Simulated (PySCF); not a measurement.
**MP2, SCS-MP2 and SOS-MP2 from spin components**

System: C$_{2}$H$_{4}$N (SMILES CC#[NH+]), charge +1, singlet, geometry from GFN2-xTB. Level: MP2/6-31G (PySCF). Sums are taken with unrounded values, so a last digit can differ.

The PySCF input:
```python
from pyscf import gto, scf, mp

mol = gto.Mole()
mol.atom = '''
    C     0.00334141    0.00125523   -1.23755640
    C    -0.00040118   -0.00015071    0.14858327
    N    -0.00350170   -0.00131545    1.29692576
    H     0.00839961    1.03012222   -1.61351707
    H     0.89303023   -0.51610608   -1.61269688
    H    -0.88835179   -0.50910325   -1.61749951
    H    -0.00620750   -0.00233191    2.29907192
'''
mol.basis = '6-31g'
mol.charge = 1
mol.verbose = 5
mol.build()

mf = scf.RHF(mol)
mf.kernel()

pt = mp.MP2(mf, frozen=3)
pt.kernel()
print('E(MP2) = %.10f' % pt.e_tot)
```

It gave an SCF energy of -132.176275 Eh, a same-spin correlation energy of -0.068655 Eh and an opposite-spin one of -0.219215 Eh.

Task: Work out the MP2, SCS-MP2 (6/5 and 1/3) and SOS-MP2 (1.3 and 0) correlation and total energies.

Result: MP2: -0.219215 + (-0.068655) = -0.287870 Eh, total -132.464145 Eh, as the program printed. SCS-MP2: 1.2 × (-0.219215) + (-0.068655)/3 = -0.285943 Eh, total -132.462219 Eh. SOS-MP2: 1.3 × (-0.219215) = -0.284980 Eh, total -132.461255 Eh. Opposite spins carry 76 % of the MP2 correlation; same-spin pairs are already kept apart by exchange.
